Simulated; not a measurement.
Results of a calculation; reference values are marked as such.
The protactinium ion Pa5+, 86 electrons, occupied as [Rn] (the NIST ground configuration).

Level of theory: scalar-relativistic Kohn-Sham, SCAN, spin-polarised, spherical densities, finite nucleus; meta-GGA in the generalised Kohn-Sham scheme; Fermi nuclear charge, rms radius 5.6995 fm (a radial shooting solver on a logarithmic mesh with Libxc functionals).

Energy parts (Ry):
total: -54381.2118
kinetic: 63598.9893
electron-nucleus: -136989.6501
Hartree: 19933.9674
exchange-correlation: -924.5184

Orbitals (lengths in bohr, moments of r in powers of bohr; r(max) is where P^2 peaks; r(90%) holds 90 % of the orbital's charge):
orbital  occ.  eigenvalue (Ry)       <r^4>   <1/r>  r(90%)    r(max)
1s          2        -8310.312   2.079e-07   120.2  0.0257  0.008288
2s          2        -1553.370  0.00002858   28.36  0.0909   0.04909
2p          6        -1296.415  0.00002575   23.82  0.0885   0.04184
3s          2        -394.9711    0.001008   10.47   0.221    0.1388
3p          6        -323.1165    0.001194   9.187   0.231    0.1413
3d         10        -259.3772   0.0009241   8.526   0.217    0.1157
4s          2        -103.5657     0.02047   4.558   0.466    0.3096
4p          6        -79.98489     0.02827   4.028   0.506    0.3300
4d         10        -55.73150     0.03587   3.636   0.539    0.3335
4f         14        -29.99306     0.04250   3.287   0.562    0.2911
5s          2        -26.01452      0.3780   2.039   0.962    0.6467
5p          6        -18.77411      0.6154   1.769    1.09    0.7170
5d         10        -10.94409       1.257   1.472    1.30    0.8096
6s          2         -7.11138       7.866  0.9013    2.06     1.363
6p          6         -5.18902       14.82  0.7566    2.41     1.584

The highest occupied level is 6p at -70.600 eV. The density falls to 0.001 e/bohr^3 at r = 3.32 bohr.

The calculation behind this needed 0.27 s of wall time on one thread (processor not recorded).
